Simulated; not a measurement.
# Ligand exchange: C2H7NSn + C4H8O → C2H6OSn + C4H9N

Species: C2H7NSn `C[CH2][Sn][NH2]`, singlet; C4H8O (cyclobutanol) `OC1CCC1`, singlet; C2H6OSn `C[CH2][Sn][OH]`, singlet; C4H9N (cyclobutylamine) `NC1CCC1`, singlet. The partners trade NH2 for OH: Sn–NH2 and C–OH bonds give way to Sn–OH and C–NH2.

Shapes, held fixed at every level: PBE0-D4/def2-TZVP. Flexible molecules stand in one conformer, not always the lowest. Programs: an electronic-structure code. The zero-point and thermal change to 298 K, harmonic and unscaled (PBE0-D4/def2-TZVP), is +0.8 kJ/mol.

Problem. Estimate ΔH(298 K) of this reaction.

Solution. The highest level, CCSD(T)/def2-TZVPP, gives ΔH(298 K) = -24.2 kJ/mol; the levels span -26.9 to -23.6. The column of differences is taken from that level and isn't an error. No measured value is set beside it here. For atoms past krypton def2 sets carry core potentials with scalar relativity. Outer-core shells of Sn are correlated in most correlated rows, in sets that cover them unevenly. Core time is wall time times threads, on shared x86 and Arm servers, and rough.

```
                level                    kind  ΔH(298 K) (kJ/mol)  less CCSD(T)/def2-TZVPP core time (sum over the molecules)
     SPW92/def2-TZVPP                     LDA               -24.5                     -0.3                               22 s
   PBE0-D4/def2-TZVPP           global hybrid               -25.1                     -0.9                               49 s
r2SCAN0-D4/def2-TZVPP           global hybrid               -24.0                     +0.2                               73 s
   wB97M-V/def2-TZVPP  range-separated hybrid               -26.2                     -2.0                            3.1 min
   wB97X-V/def2-TZVPP  range-separated hybrid               -26.9                     -2.7                            2.2 min
     CCSD(T)/def2-SVP   coupled cluster or CI               -23.6                     +0.6                            1.9 min
        CCSD/def2-SVP   coupled cluster or CI               -24.2                      0.0                                  –
   CCSD(T)/def2-TZVPP   coupled cluster or CI               -24.2                      0.0                             36 min
```

Timing: 32 timed runs behind this (inputs of 10 to 14 atoms) took 1.1 s to 3.5 min of wall time each (median 7.8 s), on 2 to 4 threads of various AMD EPYC and Arm Neoverse processors, plus one NVIDIA H100 GPU for 2 of the runs. For example: PBE0-D4/def2-TZVPP single point (4 runs), 2.2 to 8.5 s each on 2 to 4 threads; CCSD(T)/def2-TZVPP single point (4 runs), 4.8 s to 3.5 min each on 2 to 4 threads, plus one NVIDIA H100 GPU for one of the runs. Launch command of the longest: `dft run in.yaml --threads 4 --pin off --events-out ev --progress --plain --max-ram 10444MiB`. The times give a sense of scale, and aren't a controlled comparison. The hosts and some GPUs were shared, so the times are rough. The program was a development build.
